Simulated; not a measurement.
`C[SiH2]S[SiH2]Cl` + `BN[SiH](C)C` → `BN([SiH2]C)[SiH](C)C` + `S[SiH2]Cl`  (ligand exchange at the Si–S bond)

Isolated molecules relaxed with PBE0-D4/def2-TZVP; ΔE leaves out vibrations. CCSD(T)/CBS adds triple-zeta CCSD(T) − MP2 to the extrapolated MP2 energy (def2 sets, frozen cores). DFT in def2-TZVPP. B3LYP here is the variant with VWN-RPA as its local correlation; programs differ in this. One conformer a species, not always the lowest.

```json
{"level": "PBE-D4", "ΔE (kJ/mol)": "24.8", "difference from CCSD(T)/CBS": "8.4"}
{"level": "r2SCAN-D4", "ΔE (kJ/mol)": "21.9", "difference from CCSD(T)/CBS": "5.5"}
{"level": "PBE0-D4", "ΔE (kJ/mol)": "23.3", "difference from CCSD(T)/CBS": "6.9"}
{"level": "B3LYP-D4", "ΔE (kJ/mol)": "14.8", "difference from CCSD(T)/CBS": "-1.6"}
{"level": "ωB97X-V", "ΔE (kJ/mol)": "16.9", "difference from CCSD(T)/CBS": "0.5"}
{"level": "ωB97M-V", "ΔE (kJ/mol)": "16.4", "difference from CCSD(T)/CBS": "0.0"}
{"level": "B2PLYP", "ΔE (kJ/mol)": "18.4", "difference from CCSD(T)/CBS": "2.0"}
{"level": "PBE", "ΔE (kJ/mol)": "29.3", "difference from CCSD(T)/CBS": "12.9"}
{"level": "r2SCAN", "ΔE (kJ/mol)": "23.7", "difference from CCSD(T)/CBS": "7.3"}
{"level": "PBE0", "ΔE (kJ/mol)": "27.5", "difference from CCSD(T)/CBS": "11.1"}
{"level": "B3LYP", "ΔE (kJ/mol)": "21.3", "difference from CCSD(T)/CBS": "4.9"}
{"level": "HF/def2-TZVPP", "ΔE (kJ/mol)": "15.2", "difference from CCSD(T)/CBS": "-1.2"}
{"level": "MP2/def2-TZVPP", "ΔE (kJ/mol)": "15.8", "difference from CCSD(T)/CBS": "-0.6"}
{"level": "SCS-MP2/def2-TZVPP", "ΔE (kJ/mol)": "13.6", "difference from CCSD(T)/CBS": "-2.8"}
{"level": "CCSD/def2-TZVPP", "ΔE (kJ/mol)": "12.5", "difference from CCSD(T)/CBS": "-3.9"}
{"level": "CCSD(T)/def2-TZVPP", "ΔE (kJ/mol)": "12.9", "difference from CCSD(T)/CBS": "-3.5"}
{"level": "HF/def2-QZVPP", "ΔE (kJ/mol)": "14.0", "difference from CCSD(T)/CBS": "-2.4"}
{"level": "MP2/def2-QZVPP", "ΔE (kJ/mol)": "17.4", "difference from CCSD(T)/CBS": "1.0"}
{"level": "SCS-MP2/def2-QZVPP", "ΔE (kJ/mol)": "15.3", "difference from CCSD(T)/CBS": "-1.1"}
{"level": "HF/CBS(def2)", "ΔE (kJ/mol)": "13.8", "difference from CCSD(T)/CBS": "-2.6"}
{"level": "MP2/CBS(def2)", "ΔE (kJ/mol)": "19.3", "difference from CCSD(T)/CBS": "2.9"}
{"level": "CCSD/CBS(def2)", "ΔE (kJ/mol)": "15.9", "difference from CCSD(T)/CBS": "-0.5"}
{"level": "CCSD(T)/CBS", "ΔE (kJ/mol)": "16.4", "difference from CCSD(T)/CBS": "0"}
```

Largest T1 diagnostic among the species: 0.011.

The D4 term adds −6.5 kJ/mol with B3LYP and −4.2 kJ/mol with PBE0; it sums over pairs of atoms, weighted by their polarisabilities, and B3LYP, whose exchange is more repulsive, gets the larger term.

CCSD(T)/CBS has its own doubt, a few kJ/mol and more with outer-core shells, so smaller differences from it don't rank the levels.

Wall-clock times of runs on species here (6 to 21 atoms): PBE-D4/def2-TZVPP single point (4 runs), 1.6 to 9.5 s each on 2 to 4 threads, plus one NVIDIA H100 GPU for one of the runs; B3LYP-D4/def2-TZVPP single point (4 runs), 2.5 to 11 s each on 2 to 4 threads, plus one NVIDIA H100 GPU for one of the runs; wB97X-V/def2-TZVPP single point (4 runs), 6 to 9 s each on 2 to 4 threads, plus one NVIDIA H100 GPU for one of the runs; wB97M-V/def2-TZVPP single point (4 runs), 6.5 to 13 s each on 2 to 4 threads, plus one NVIDIA H100 GPU for one of the runs; PBE0-D4/def2-TZVP relaxation (4 runs), 18 to 52 s each on 2 to 4 threads, plus one NVIDIA H100 GPU for one of the runs; PBE0-D4/def2-TZVP vibrational analysis (2 runs), 44 s to 3.4 min each on 2 to 4 threads. They ran on various AMD EPYC, Arm Neoverse and Intel Xeon processors (where recorded). Some hosts and some GPUs were shared with other jobs. The program was a development build.
